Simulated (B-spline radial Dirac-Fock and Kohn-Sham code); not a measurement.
**Compton profile of U⁸¹⁺**

System: uranium as U⁸¹⁺, [Ne] 3s1.

Calculated with a radial B-spline solver, using the impulse approximation on relativistic Hartree-Fock (Dirac-Fock) wave functions, averaged over the configuration. pz is in atomic units of momentum; subshell profiles are per electron, for a selection of subshells; open shells are spread over both j values by their weights.

```
  pz  J total  J 1s1/2   J 2s1/2   J 3s1/2
   0   0.2035  0.00742    0.0261    0.0517
0.77   0.2030  0.00742    0.0261    0.0513
 1.1   0.2025  0.00742    0.0260    0.0508
 1.5   0.2016  0.00742    0.0260    0.0501
 2.1   0.1998  0.00741    0.0258    0.0487
   3   0.1962  0.00740    0.0255    0.0457
 4.2   0.1898  0.00739    0.0248    0.0407
 5.9   0.1789  0.00735    0.0237    0.0324
 8.2   0.1630  0.00729    0.0216    0.0213
  12   0.1400  0.00714    0.0174   0.00914
  16   0.1217  0.00693    0.0129   0.00513
  23  0.09351  0.00646   0.00641   0.00463
  32  0.06003  0.00571   0.00214   0.00232
  45  0.03041  0.00456  0.000713  0.000389
  63  0.01387  0.00312  0.000639  0.000164
```

J(0) = 0.2035. The 2p3/2 subshell gives the largest part, 29 %.

Mean momentum ⟨p⟩ by subshell (a.u.): 1s1/2 111, 2s1/2 40.3, 2p1/2 52.0, 2p3/2 42.1, 3s1/2 22.1.
